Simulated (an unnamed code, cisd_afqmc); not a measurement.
System: H3PO, charge 0, singlet.
wB97X-D3(BJ)/def2-SVP geometry:
```
P
O 1 1.5639
H 1 1.4577 2 107.09
H 2 1.4700 1 64.09 3 78.73
H 4 0.9671 2 140.36 1 5.49
```

Total energies in cc-pV(T+d)Z, 14 correlated electrons, 6 frozen orbitals. Open shells are spin-unrestricted; no spin-orbit coupling. Cores are frozen in correlated methods. No relativity. AFQMC/CISD: phaseless, guided by CISD from CCSD amplitudes; bars are statistical, one sigma. Outlying blocks are dropped, and bars are widened where a walk drifts. Over all cases where full CI ran beside it in this data, AFQMC minus full CI had a median of +0.1 mEh and passed +0.4 mEh in a tenth of the cases.

```json
[
 {"method": "HF", "program": "unnamed code", "energy (Eh)": "-417.25578", "minus AFQMC/CISD (mEh)": "465.0 ± 0.4"},
 {"method": "MP2", "program": "unnamed code", "energy (Eh)": "-417.68184", "minus AFQMC/CISD (mEh)": "38.9 ± 0.4"},
 {"method": "CCSD", "program": "unnamed code", "energy (Eh)": "-417.69957", "minus AFQMC/CISD (mEh)": "21.2 ± 0.4"},
 {"method": "CCSD(T)", "program": "unnamed code", "energy (Eh)": "-417.71939", "minus AFQMC/CISD (mEh)": "1.4 ± 0.4"},
 {"method": "AFQMC/CISD", "program": "cisd_afqmc", "energy (Eh)": "-417.7207 ± 0.0004", "minus AFQMC/CISD (mEh)": "0.0"}
]
```

The unnamed code is a program for electronic structure.
